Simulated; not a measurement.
All-electron atom: the chromium ion Cr23+ in 1s1. Calculated with a radial shooting solver on a logarithmic mesh with Libxc functionals: Dirac Kohn-Sham, PBE, spin-unpolarised, spherical densities, finite nucleus; Fermi nuclear charge, rms radius 3.6452 fm.

Normalised radial functions P(r) = r R(r) (large component), r in bohr:

r          1s1/2
0.003309  0.7460
0.003852  0.8552
0.004449  0.9714
0.005179  1.1086
0.006029  1.2614
0.007019  1.4306
0.008171  1.6162
0.009513  1.8175
0.01107   2.0331
0.01289   2.2603
0.01501   2.4950
0.01733   2.7188
0.02018   2.9491
0.02349   3.1632
0.02735   3.3490
0.03184   3.4923
0.03706   3.5781
0.04315   3.5916
0.05023   3.5202
0.05848   3.3558
0.06753   3.1134
0.07862   2.7739
0.09153   2.3669
0.1066    1.9205
0.124     1.4697
0.1444    1.0506
0.1681    0.6937
0.1957    0.4175
0.2278    0.2257

1s1/2: eigenvalue -7698.4 eV, 0 radial nodes, <r> = 0.0621 bohr, 90 % of the charge inside 0.111 bohr.

The run behind this took 0.02 s (wall time) on one thread (processor not recorded).
